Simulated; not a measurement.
Starting geometry of a relaxation: FH5O2Si2 (intended: SMILES O[Si](O)(F)[SiH3]), all coordinates scaled by 1.20.

```xyz
10

O     -1.5714    -1.2652     1.3824
Si    -0.9169    -0.4200    -0.3788
O     -1.9091     1.3558    -0.7060
F     -1.2900    -1.6883    -1.9103
Si     1.7217     0.0365    -0.2325
H     -1.3012    -0.4671     2.2204
H     -1.6239     2.0382     0.2242
H      2.2766     0.7558    -1.7451
H      2.5657    -1.4882     0.0430
H      2.0485     1.1426     1.1027
```
Charge 0, spin multiplicity 1.

**Question.** What does the optimisation end at, by PBE0/def2-TZVP, restricted as run?

**Answer.** After 15 energy evaluations the energy has fallen by 191.2 kcal/mol and the intended bonds are there. Against the start: Newly counted as bonds: O1–H6 (1.19 → 0.96 Å), Si2–F4 (2.02 → 1.58 Å), Si2–Si5 (2.68 → 2.34 Å), O3–H7 (1.19 → 0.96 Å), Si5–H8 (1.76 → 1.49 Å), Si5–H9 (1.76 → 1.49 Å), Si5–H10 (1.76 → 1.49 Å). The end point (Cs): first-order saddle, 185i cm⁻¹. The lowest imaginary mode moves mainly H7, H6. The symmetry of the start probably held the run here.
Followed downhill from there, the structure relaxes by a further 3.10 kcal/mol and now the bonds are those of the previous point (now against before: another conformation, F–Si–O–H torsions 38/79° against 172°). The end point (C1): minimum.

Final geometry:
```xyz
10

O     -1.2750    -0.5610     1.3697
Si    -0.6949    -0.1098    -0.0932
O     -1.3438     1.3349    -0.4572
F     -1.1621    -1.2280    -1.1415
Si     1.6280     0.0779    -0.2186
H     -1.2766    -1.4947     1.5863
H     -2.2550     1.5011    -0.2058
H      2.0481     0.4718    -1.5883
H      2.2426    -1.2359     0.1143
H      2.1085     1.0914     0.7562
```

Bonds are judged by distance (1.2 times the sum of covalent radii, 1.32 for bridging hydrogen, 1.5 where pieces are held stiffly; atoms across a flat four-ring of two O, N, S or halogen bridges, and doubly bridged s-block atoms, are not joined).
